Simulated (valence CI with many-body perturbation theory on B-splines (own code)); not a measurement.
**Which ion has this spectrum?**

A relativistic CI+MBPT calculation for an atom or ion with 71 electrons gives these levels (eV):

```tsv
J	Parity	E	g
3/2	even	0.00	0.76
5/2	even	44.97	1.06
3/2	even	46.70	1.16
9/2	even	48.61	1.03
1/2	even	48.63	1.78
7/2	even	48.73	1.03
5/2	even	56.76	1.20
7/2	even	92.93	1.14
9/2	even	94.86	1.13
3/2	even	96.10	1.10
1/2	even	97.13	1.55
5/2	even	97.19	1.34
11/2	even	98.07	1.09
7/2	even	100.70	1.08
```

The energies are calculated, and their last digits are not significant.

Task: Which is it?
A. Lv45+
B. Mc44+
C. Nh42+
D. Og47+

Result: B. Mc44+, ground level (5d3/2^3) J=3/2.

Timing: the run behind this took 77 s of wall time on one thread of Arm Neoverse V1. The host was shared with other jobs.
